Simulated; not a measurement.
All-electron atom: Fm IV in [Rn] 5f11 (the NIST ground configuration).

Method: Dirac Kohn-Sham, BLYP, spin-unpolarised, spherical densities, point nucleus; open shells are shared between the two j in proportion to 2j + 1; computed with a radial shooting solver on a logarithmic mesh with Libxc functionals.

Energy parts (hartree):
| part | energy |
|---|---|
| total | -34922.9755 |
| kinetic | 45301.1536 |
| electron-nucleus | -92414.2502 |
| Hartree | 12752.2565 |
| exchange-correlation | -562.1354 |

Orbitals (lengths in bohr, moments of r in powers of bohr):
\begin{tabular}{lrrrr}
orbital & occ. & eigenvalue (hartree) & <r> & <1/r> \\ \hline
1s1/2 & 2 & -5240.777 & 0.01196 & 145.0 \\
2s1/2 & 2 & -1012.022 & 0.04936 & 37.36 \\
2p1/2 & 2 & -977.8124 & 0.03948 & 37.16 \\
2p3/2 & 4 & -762.5464 & 0.05089 & 25.12 \\
3s1/2 & 2 & -262.8014 & 0.1292 & 13.41 \\
3p1/2 & 2 & -247.3745 & 0.1208 & 13.27 \\
3p3/2 & 4 & -196.6865 & 0.1412 & 10.07 \\
3d3/2 & 4 & -173.3352 & 0.1211 & 9.977 \\
3d5/2 & 6 & -163.6173 & 0.1270 & 9.396 \\
4s1/2 & 2 & -70.85138 & 0.2788 & 5.744 \\
4p1/2 & 2 & -63.75893 & 0.2759 & 5.619 \\
4p3/2 & 4 & -49.99782 & 0.3148 & 4.523 \\
4d3/2 & 4 & -39.06072 & 0.3084 & 4.351 \\
4d5/2 & 6 & -36.62349 & 0.3195 & 4.146 \\
4f5/2 & 6 & -22.20942 & 0.3022 & 3.908 \\
4f7/2 & 8 & -21.53248 & 0.3075 & 3.831 \\
5s1/2 & 2 & -17.11387 & 0.5665 & 2.606 \\
5p1/2 & 2 & -14.19902 & 0.5838 & 2.489 \\
5p3/2 & 4 & -10.62796 & 0.6653 & 2.069 \\
5d3/2 & 4 & -6.42616 & 0.7268 & 1.851 \\
5d5/2 & 6 & -5.89820 & 0.7545 & 1.768 \\
6s1/2 & 2 & -3.26515 & 1.240 & 1.091 \\
6p1/2 & 2 & -2.38728 & 1.373 & 0.9713 \\
6p3/2 & 4 & -1.81049 & 1.625 & 0.7937 \\
5f5/2 & 4.71429 & -1.30346 & 1.050 & 1.266 \\
5f7/2 & 6.28571 & -1.22686 & 1.082 & 1.229 \\
\end{tabular}

The highest occupied level is 5f7/2 at -33.385 eV. Summed over all electrons, <r^2> = 48.33 bohr^2, which gives a Langevin (diamagnetic) susceptibility term of -38.3 x 10^-6 cm^3/mol. The density falls to 0.001 e/bohr^3 at r = 3.34 bohr.

Run time: the run behind this took 0.29 s of wall time on one thread (processor not recorded).
